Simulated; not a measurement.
`C[SiH2][Te][SiH3]` + `CB(F)F` → `C[SiH2]CB(F)F` + `[SiH3][TeH]`  (formal exchange of groups at the Si–Te bond)

Calculated with an electronic-structure code (gas phase, PBE0-D4/def2-TZVP geometries, no zero-point term in ΔE). CBS: MP2 limit from def2 TZ/QZ plus the TZ coupled-cluster correction, frozen cores. Functionals use def2-TZVPP. B3LYP here is the variant with VWN-RPA as its local correlation; programs differ in this. def2 core potentials past Kr. For Te outer-core shells are correlated without core-valence functions, which leaves a few kJ/mol of doubt a bond. One conformer a species, not always the lowest.

`C[SiH2][Te][SiH3]`:

Z-matrix (Å, degrees):
```
C
Si 1 1.867
H 1 1.092 2 110.8
H 1 1.092 2 110.5 3 119.9
H 1 1.094 2 110.3 3 -119.9
Te 2 2.502 1 112.2 3 -60.2
H 2 1.486 1 111.1 3 -177.9
H 2 1.488 1 110.5 3 60.9
Si 6 2.489 2 91.3 1 73.3
H 9 1.485 6 110.9 2 62.6
H 9 1.486 6 111.1 2 -58.3
H 9 1.484 6 107.1 2 -177.6
```

`CB(F)F`:

Z-matrix (Å, degrees):
```
C
B 1 1.555
H 1 1.089 2 112.8
H 1 1.093 2 110.5 3 122.5
H 1 1.095 2 109.6 3 -121.0
F 2 1.322 1 122.8 3 6.0
F 2 1.324 1 121.4 3 -174.5
```

`C[SiH2]CB(F)F`:

```xyz
13

C    -1.484    0.395   -0.989
Si   -0.705   -0.778    0.237
C     0.802    0.007    1.067
B     1.902    0.372    0.048
F     2.885   -0.459   -0.262
F     1.894    1.524   -0.609
H    -2.358   -0.062   -1.459
H    -0.779    0.667   -1.778
H    -1.808    1.315   -0.497
H    -0.278   -2.030   -0.446
H    -1.681   -1.142    1.300
H     1.171   -0.710    1.805
H     0.439    0.900    1.585
```

`[SiH3][TeH]`:

```xyz
6

Si   -0.629    0.002    0.159
Te    1.825   -0.228    0.539
H    -1.122   -0.997   -0.821
H    -1.246   -0.248    1.486
H    -0.979    1.365   -0.311
H     2.152    0.105   -1.052
```

(1) Is it downhill or uphill in electronic energy at CCSD(T)/CBS, and by how much? (Best estimate.)

(2) What do these levels give: PBE-D4, PBE0-D4, ωB97X-V, ωB97M-V, PBE0, B3LYP, MP2/def2-TZVPP, CCSD(T)/def2-TZVPP, MP2/def2-QZVPP, SCS-MP2/def2-QZVPP, HF/CBS(def2), MP2/CBS(def2)? (An estimate is asked.)

Largest T1 diagnostic among the species: 0.012.

Answers

(1) The program gave: Uphill: ΔE = +63.8 kJ/mol.

(2) The calculation gave: PBE-D4 64.0, PBE0-D4 64.6, ωB97X-V 57.3, ωB97M-V 57.1, PBE0 61.8, B3LYP 56.0, MP2/def2-TZVPP 66.3, CCSD(T)/def2-TZVPP 57.1, MP2/def2-QZVPP 70.1, SCS-MP2/def2-QZVPP 64.9, HF/CBS(def2) 56.5, MP2/CBS(def2) 73.0 kJ/mol.

The D4 term adds +5.0 kJ/mol with B3LYP and +2.8 kJ/mol with PBE0; it sums over pairs of atoms, weighted by their polarisabilities, and B3LYP, whose exchange is more repulsive, gets the larger term.

Wall times of runs on species here (6 to 13 atoms): PBE-D4/def2-TZVPP single point (4 runs), 1.1 to 5.5 s each on 2 to 4 threads, plus one NVIDIA H100 GPU for one of the runs; wB97M-V/def2-TZVPP single point (4 runs), 3.6 to 14 s each on 2 to 4 threads, plus one NVIDIA H100 GPU for one of the runs; MP2/def2-QZVPP single point (4 runs), 3.2 to 24 s each on 2 to 4 threads, plus one NVIDIA H100 GPU for one of the runs; PBE0-D4/def2-TZVP vibrational analysis (3 runs), 33 s to 2.9 min each on 2 to 4 threads. They ran on AMD EPYC 7R13 or Arm Neoverse V1 (where recorded). Some hosts and some GPUs were shared with other jobs. The program was a development build.
